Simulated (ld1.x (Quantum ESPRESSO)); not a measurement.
**How hard is this Sm ultrasoft potential?**

```
Element                 : Sm
Generator               : ld1.x (Quantum ESPRESSO) 7.5
Type                    : ultrasoft
Functional              : PBEsol
Relativity              : scalar-relativistic
Frozen core             : [Kr] 4d10
Valence charge          : 16
Reference configuration : 4f6 5s2 5p6 5d0 6s0.5 6p0 (charge +1.5)
Partial waves           : 5s (bound): rcut 1.80, rcutus 2.30 bohr; 6s (bound): rcut 1.80, rcutus 2.30 bohr; 5p (bound): rcut 2.15, rcutus 2.25 bohr; 6p (bound, empty): rcut 2.15, rcutus 2.25 bohr; 5d (bound, empty): rcut 2.10, rcutus 2.55 bohr; 5d channel at 0.8 Ry: rcut 2.10, rcutus 2.55 bohr; 4f (bound): rcut 1.20, rcutus 1.35 bohr; 4f channel at 2.05 Ry: rcut 1.20, rcutus 1.35 bohr
Local potential         : all-electron potential smoothed inside 1.60 bohr (lloc = -2)
Core correction         : Bessel-smoothed model core, default radius (core density twice the valence density)
Augmentation charge     : PSQ, radius 1.25 bohr
```

The pseudo-atom Hamiltonian at the reference potential is diagonalised in spherical Bessel functions j_l(qr) that vanish at 20 bohr, with q² up to the cutoff. All-electron valence levels (Ry): 5s -3.8926, 6s -0.8061, 5p -2.4158, 6p -0.5488, 5d -0.7565, 4f -0.8864.

How do the lowest levels (Ry) of each channel move with the cutoff, and are there ghosts?

```json
{"cutoff (Ry)": "8", "s #1": "-3.8857", "s #2": "-0.7898", "p #1": "-2.3658", "p #2": "-0.5285", "d #1": "-0.7311", "d #2": "-0.2644", "f #1": "-0.1906", "Σ f·Δε (mRy)": "4497.1"}
{"cutoff (Ry)": "15", "s #1": "-3.8923", "s #2": "-0.8043", "p #1": "-2.4152", "p #2": "-0.5455", "d #1": "-0.7560", "d #2": "-0.2703", "f #1": "-0.1940", "Σ f·Δε (mRy)": "4159.8"}
{"cutoff (Ry)": "25", "s #1": "-3.8925", "s #2": "-0.8061", "p #1": "-2.4157", "p #2": "-0.5488", "d #1": "-0.7564", "d #2": "-0.2705", "f #1": "-0.2423", "Σ f·Δε (mRy)": "3865.7"}
{"cutoff (Ry)": "40", "s #1": "-3.8926", "s #2": "-0.8061", "p #1": "-2.4158", "p #2": "-0.5488", "d #1": "-0.7565", "d #2": "-0.2705", "f #1": "-0.7105", "Σ f·Δε (mRy)": "1055.7"}
{"cutoff (Ry)": "60", "s #1": "-3.8926", "s #2": "-0.8061", "p #1": "-2.4158", "p #2": "-0.5488", "d #1": "-0.7565", "d #2": "-0.2705", "f #1": "-0.8702", "Σ f·Δε (mRy)": "97.1"}
{"cutoff (Ry)": "90", "s #1": "-3.8926", "s #2": "-0.8061", "p #1": "-2.4158", "p #2": "-0.5488", "d #1": "-0.7565", "d #2": "-0.2705", "f #1": "-0.8852", "Σ f·Δε (mRy)": "7.1"}
{"cutoff (Ry)": "120", "s #1": "-3.8926", "s #2": "-0.8061", "p #1": "-2.4158", "p #2": "-0.5488", "d #1": "-0.7565", "d #2": "-0.2705", "f #1": "-0.8862", "Σ f·Δε (mRy)": "1.3"}
{"cutoff (Ry)": "180", "s #1": "-3.8926", "s #2": "-0.8061", "p #1": "-2.4158", "p #2": "-0.5488", "d #1": "-0.7565", "d #2": "-0.2705", "f #1": "-0.8864", "Σ f·Δε (mRy)": "0.3"}
{"cutoff (Ry)": "400", "s #1": "-3.8926", "s #2": "-0.8061", "p #1": "-2.4158", "p #2": "-0.5488", "d #1": "-0.7565", "d #2": "-0.2705", "f #1": "-0.8864", "Σ f·Δε (mRy)": "0.0"}
```

Result: no extra level below or beside the all-electron valence levels (s, p, d, f tested); 10 mRy is reached at 80 Ry and 1 mRy at 140 Ry.

Timing: the run behind this took 3.8 s on one thread (processor not recorded).
